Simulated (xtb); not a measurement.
1-methylpyrrole (C5H7N), SMILES Cn1cccc1. All values are semi-empirical tight-binding results from xtb (GFN2-xTB unless named), good for trends rather than for accurate numbers. Coordinates come from a GFN2-xTB optimisation.

Optimised geometry:

```xyz
13

C      2.0386     0.0164     0.2593
N      0.6131     0.0065     0.0999
C     -0.1698    -1.1023     0.0520
C     -1.4655    -0.7152    -0.1575
C     -1.4658     0.6895    -0.2452
C     -0.1704     1.1003    -0.0853
H      2.3505     0.9407     0.7459
H      2.5448    -0.0544    -0.7090
H      2.3489    -0.8285     0.8744
H      0.2493    -2.0820     0.1752
H     -2.3176    -1.3612    -0.2365
H     -2.3182     1.3202    -0.4041
H      0.2483     2.0880    -0.0852
```

| Quantity | Value |
|---|---|
| point group as xtb finds it | Cs |
| orbital gap | 5.03 eV |
| dipole moment | 2.44 D |
| zero-point energy | 67.6 kcal/mol |
| G − E(el) at 298.15 K (modified RRHO) | 49.3 kcal/mol |
| static polarisability (D4 model) | 66.3 bohr³ |
| solvation energy, GFN2-xTB/ALPB(water) | -1.7 kcal/mol |
| solvation energy, GFN2-xTB/ALPB(ether) | -5.2 kcal/mol |

Task: Give the IR lines (harmonic; lines under 4 % of the strongest left out, lines within 3 cm⁻¹ merged). (An estimate is asked for; the answer gives what the named calculation found.)

Result: ν (cm⁻¹): 770 (m), 816 (w), 974 (w), 1087 (w), 1099 (w), 1335 (w), 1425 (w), 1469 (w), 1495 (vs), 2946 (m), 3012 (s), 3151 (m), 3163 (vs), 3173 (m) (against the strongest line: vs over 80 %, s over 45 %, m over 15 %, w over 4 %, vw less)

Task: Give the atomic charges and the Wiberg bond orders between heavy atoms. (An estimate is asked for; the answer gives what the named calculation found.)

Result: charges (e) C1 -0.05, N2 0.00, C3 -0.03, C4 -0.07, C5 -0.07, C6 -0.03, H7 0.06, H8 0.05, H9 0.06, H10 0.02, H11 0.02, H12 0.02, H13 0.02. Bond orders C1–N2 1.01, N2–C3 1.22, C3–C4 1.55, C4–C5 1.33, N2–C6 1.22, C5–C6 1.55.
